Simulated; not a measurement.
Geometry (Å), basis def2-TZVPD:
```xyz
5

F      1.00312    -0.21260     1.66047
C      0.82365    -0.30798     0.44756
C     -0.29770     0.08564    -0.33800
F     -0.23531     1.15499    -1.00873
F     -1.11845    -0.79416    -0.72477
```

Output of a run of the program:

```
WARN dft: RAYON_NUM_THREADS=1 ignored (pool sized by the plan → 1); use --threads N
Functional definition: revPBE
integrals: 0.09 GiB planned
939 factors; their error is unknown
mean field: 0.71 GiB planned
mean field evaluation 1: about -10206.0975 eV, gradient 6.8e1 eV
mean field evaluation 2: about -10173.6141 eV, gradient 1.5e2 eV
mean field evaluation 4: about -10210.8387 eV, gradient 2.2e1 eV
mean field evaluation 8: about -10212.1086 eV, gradient 2.0e-1 eV
mean field evaluation 16: about -10212.0977 eV, gradient 3.3e-4 eV
mean field -10212.09766645 eV, -375.2876672336 hartree, gradient 1.4e-5 eV, S^2 0.000000; 0 other end points of the search recorded, 0 dependent functions left out
the calculation of the forces begins
reference -10212.09772102 eV, -375.2876692389 hartree; 19, 19 occupied and 175, 175 virtual orbitals, 939 factors
Total energy: -10212.09772102 eV, -375.2876692389 hartree
Atom 0 at     1.003125    -0.212598     1.660465 Å, force     0.217855     0.043989     0.979484 eV/Å
Atom 1 at     0.823651    -0.307983     0.447564 Å, force     0.144915    -0.168686    -0.707186 eV/Å
Atom 2 at    -0.297702     0.085643    -0.338004 Å, force     0.171949     0.017211     0.652908 eV/Å
Atom 3 at    -0.235310     1.154989    -1.008734 Å, force     0.122954     0.915197    -0.588104 eV/Å
Atom 4 at    -1.118447    -0.794164    -0.724771 Å, force    -0.657674    -0.807711    -0.337102 eV/Å
Dipole moment:     0.122441    -0.023616     0.218693 e Å
```

Question: Write an input that produces this run.

Answer: This is not unique; one that fits is 
Input:
```yaml
crystal:
  periodic: [false, false, false]
  atoms:
    - {symbol: F, position_ang: [1.00312475, -0.21259832, 1.66046507]}
    - {symbol: C, position_ang: [0.82365139, -0.30798279, 0.44756352]}
    - {symbol: C, position_ang: [-0.29770210, 0.08564303, -0.33800353]}
    - {symbol: F, position_ang: [-0.23531034, 1.15498915, -1.00873377]}
    - {symbol: F, position_ang: [-1.11844727, -0.79416432, -0.72477130]}
basis:
  gaussian:
    orbitals: def2-TZVPD
hamiltonian:
  xc: {name: revPBE}
total_charge: 1
output: {forces: true}
```
